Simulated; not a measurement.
Tm V, configuration [Xe] 4f11. Calculated with a radial shooting solver on a logarithmic mesh with Libxc functionals: Dirac Kohn-Sham, PBE, spin-unpolarised, spherical densities, finite nucleus; open shells fill j = l - 1/2 first; Fermi nuclear charge, rms radius 5.2256 fm.

X-ray form factor f0, the Fourier transform of the density (f0(0) = 65):

sin(theta)/lambda (1/angstrom),f0 (electrons)
0.05,64.455
0.1,62.891
0.15,60.501
0.2,57.546
0.25,54.300
0.3,50.992
0.4,44.783
0.5,39.491
0.6,35.075
0.8,28.146
1,23.109
1.25,18.935
1.5,16.335
2,12.848

Run time: the run behind this took 0.23 s (wall time) on one thread (processor not recorded).
